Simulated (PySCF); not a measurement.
Isomers of C5H10GeO, mass 159.994 u with the commonest isotopes. The calculation used PySCF 2.14.0, PBE0-D3(BJ)/def2-SVP geometry optimisation, gas phase. One conformer each, none proved a minimum here; rigid rotors.

Problem. Order these by rotational constant B, smallest first.
A. `[CH3:1][C:2]1=[CH:3][CH2:4][C@@H:5]1[O:6][GeH3:7]` with C4–C5–O6–Ge7 80°
B. `[GeH3:1][O:2][C@@:3]12[CH2:4][C@@H:5]([CH2:6]1)[CH2:7]2` with Ge1–O2–C3–C4 178°
C. `[CH2:1]=[CH:2][CH2:3]/[CH:4]=[CH:5]\[O:6][GeH3:7]` with C1–C2–C3–C4 135°, C2–C3–C4–C5 -104°, C4–C5–O6–Ge7 65°
D. `[CH2:1]=[C:2]1[CH2:3][CH:4]([O:5][GeH3:6])[CH2:7]1` with C3–C4–O5–Ge6 179°, C1–C2–C3–C4 155°, C2–C3–C4–O5 138°, C3–C4–C7–C2 -17°, C1–C2–C7–C4 -155°

Solution. D (684.9 MHz), A (836.6 MHz), B (932.0 MHz), C (1217 MHz).

Problem. Order these by radius of gyration √(Σ m r²/M), smallest first.
A. `[GeH3:1][O:2][C@@:3]12[CH2:4][C@@H:5]([CH2:6]1)[CH2:7]2` with Ge1–O2–C3–C4 178°
B. `[CH2:1]=[CH:2][CH2:3]/[CH:4]=[CH:5]\[O:6][GeH3:7]` with C1–C2–C3–C4 135°, C2–C3–C4–C5 -104°, C4–C5–O6–Ge7 65°
C. `[CH2:1]=[C:2]1[CH2:3][CH:4]([O:5][GeH3:6])[CH2:7]1` with C3–C4–O5–Ge6 179°, C1–C2–C3–C4 155°, C2–C3–C4–O5 138°, C3–C4–C7–C2 -17°, C1–C2–C7–C4 -155°
D. `[CH3:1][C:2]1=[CH:3][CH2:4][C@@H:5]1[O:6][GeH3:7]` with C4–C5–O6–Ge7 80°

Solution. A (1.932 Å), B (1.960 Å), D (2.106 Å), C (2.229 Å).

Problem. Order these by rotational constant A, smallest first.
A. `[CH3:1][C:2]1=[CH:3][CH2:4][C@@H:5]1[O:6][GeH3:7]` with C4–C5–O6–Ge7 80°
B. `[GeH3:1][O:2][C@@:3]12[CH2:4][C@@H:5]([CH2:6]1)[CH2:7]2` with Ge1–O2–C3–C4 178°
C. `[CH2:1]=[CH:2][CH2:3]/[CH:4]=[CH:5]\[O:6][GeH3:7]` with C1–C2–C3–C4 135°, C2–C3–C4–C5 -104°, C4–C5–O6–Ge7 65°
D. `[CH2:1]=[C:2]1[CH2:3][CH:4]([O:5][GeH3:6])[CH2:7]1` with C3–C4–O5–Ge6 179°, C1–C2–C3–C4 155°, C2–C3–C4–O5 138°, C3–C4–C7–C2 -17°, C1–C2–C7–C4 -155°

Solution. C (2323 MHz), A (4252 MHz), B (5127 MHz), D (7301 MHz).

```json
{"SMILES": "C=C1CC([O][GeH3])C1", "point group": "C1", "Ia (u·Å²)": "69.22", "Ib (u·Å²)": "737.93", "Ic (u·Å²)": "783.33", "κ": "-0.99", "μa (D)": "0.82", "μb (D)": "0.76", "μc (D)": "0.58"}
{"SMILES": "C=CC/C=C\\[O][GeH3]", "point group": "C1", "Ia (u·Å²)": "217.58", "Ib (u·Å²)": "415.11", "Ic (u·Å²)": "596.10", "κ": "-0.50", "μa (D)": "0.08", "μb (D)": "0.97", "μc (D)": "0.68"}
{"SMILES": "[GeH3][O]C12CC(C1)C2", "point group": "Cs", "Ia (u·Å²)": "98.58", "Ib (u·Å²)": "542.27", "Ic (u·Å²)": "553.25", "κ": "-0.99", "μa (D)": "0.38", "μb (D)": "1.13", "μc (D)": "0.01"}
{"SMILES": "CC1=CC[C@@H]1[O][GeH3]", "point group": "C1", "Ia (u·Å²)": "118.86", "Ib (u·Å²)": "604.06", "Ic (u·Å²)": "696.80", "κ": "-0.94", "μa (D)": "0.40", "μb (D)": "0.27", "μc (D)": "0.71"}
```

Timing: 4 timed runs behind this (PBE0-D3(BJ)/def2-SVP geometry optimisation; inputs of 17 atoms) took 69 s to 3.6 min of wall time each, on one thread of various Arm Neoverse processors. The hosts were shared with other jobs, which can slow a run.
